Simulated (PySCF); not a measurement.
**Does the structure fit the spectrum?**

A compound C6H10F2 gives the data below (simulated from a calculation) and was assigned the structure `C/C=C/[C@H](C)C(F)F`.

13C{1H} NMR (computed): δ 159.3 (C), 159.1 (C), 32.2 (CH2), 22.5 (CH2), 14.8 (CH3), 14.3 (CH3).

1H NMR (400 MHz, computed): δ 2.55 (m, 2H), 2.19 (m, 3H), 1.58 (m, 2H), 1.01 (t, 3H).

Computational details: NMR shieldings at PBE0/pcSseg-1/GIAO, GFN2-xTB geometry, in PySCF 2.14.0 with density-fitted response routines (single conformer, no solvent, non-relativistic Hamiltonian, one averaged value for each set of equivalent atoms).

Shifts are taken against calculated references (same method and geometry level): 1H and 13C vs TMS.

(1) Compare with the shifts computed for the proposed structure, pairing carbons in order of shift.

(2) Which isomer fits?

## Answers

(1) Structure with atom numbers: `[CH3:1]/[CH:2]=[CH:3]/[C@H:4]([CH3:5])[CH:6]([F:7])[F:8]`. Hydrogens are named by the atom that carries them.

```tsv
atom	computed for proposal	given list	difference
C3	138.2	159.3	-21.1
C2	137.2	159.1	-21.9
C6	124.1	32.2	+91.9
C4	48.9	22.5	+26.4
C1	22.2	14.8	+7.4
C5	13.7	14.3	-0.6
```

The rms difference is 41.1 ppm and the largest +91.9 ppm at C6 (sp3 CH bonded to 2 F). The carbon types in order of shift don't match either: CH, CH, CH, CH, CH3, CH3 for the proposal against C, C, CH2, CH2, CH3, CH3 in the data. The proposal doesn't fit.

(2) SMILES F/C(=C(\CCC)F)C.

1. Carbon types of the structure: 2 × C, 2 × CH2, 2 × CH3, which accounts for all hydrogens.
2. δC 159.3, 159.1: fully substituted alkene carbon; the olefinic region.
3. δC 32.2: allylic sp3 CH2; saturated and bonded to C and H only.
4. δH 2.55: hydrogen on an allylic sp3 CH2; allylic position.
5. δH 2.19: hydrogen on an allylic methyl carbon; allylic position.

The shifts were computed for this structure.

Splittings by 19F in the carbon and heteronuclear signals aren't shown, as no couplings were computed. Shifts are as computed. Against solution values, carbons near 30 ppm lie about +3 ppm off and those near 130 ppm about +5 ppm. Of 1211 compounds with measured shifts, 218 miss one by over three times the rms of a fit or turn the order of signals round; such compounds aren't used in these exercises. No couplings were computed; multiplicities are counted from neighbouring protons, with m where these are inequivalent, close in shift, in a saturated or five-membered ring or joined by F or P, and br s for small geminal =CH2 splittings.

Cost: of two timed runs behind this (PBE0/pcSseg-1 NMR shielding; inputs of 18 atoms), the shorter took 30 s of wall time and the longer 46 s, on one thread of Arm Neoverse V1 (where recorded). Some hosts were shared with other jobs, which can slow a run.
